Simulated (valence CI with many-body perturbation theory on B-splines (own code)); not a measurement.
Mt70+: key properties

Method: relativistic CI+MBPT: three valence electrons over a frozen Dirac-Fock core [Kr], a basis of 9 s, 9 p, 10 d, 8 f, 5 g, 3 h, 1 i functions for each j, with the one-electron correlation potential Σ1 (screened to all orders), the two-electron term Σ2, the three-electron term Σ3, Breit, model QED; selected single and double excitations, second order for the rest (own B-spline code, finite nucleus).

No measured spectrum was set against this ion. As an estimate, large intervals hold to a few tenths of a per cent, small ones and those within an open d or f shell to about a per cent. The list stops below the first excitations out of the core. Only levels of the ground parity were solved; by the run's estimate the other parity begins above the list, which can be wrong where configurations are misplaced.

Levels are named by their leading jj configuration (3d3/2^4 stands for four electrons in 3d with j = 3/2), which in mixed levels can hold well under half, so a name can repeat and another be missing.

Rates and lifetimes use the calculated energies. Strong lines usually hold to 10 to 20 %, long lifetimes can be off by a factor of two.

What is the ground level?

(4d3/2^3) J=3/2, composition 44 % 4d3 2D + 37 % 4d3 4F + 13 % 4d3 2P, g = 0.764.

How well does LS coupling describe the low levels?

Among the lowest 7 levels the leading LS term, summed over configurations, holds 53 % on average. For single configurations the figures are 53 % in LS and 100 % in jj coupling. Terms mix most in the J = 3/2 level at 1108400 cm⁻¹, where the leading one holds 38 %.

What is the ionisation energy?

5257.5 eV; NIST lists 5250 ± 60 eV (theoretical).

Run time: the calculation behind this took 56 s on one thread of Arm Neoverse V1. The host was shared, so the time is rough.
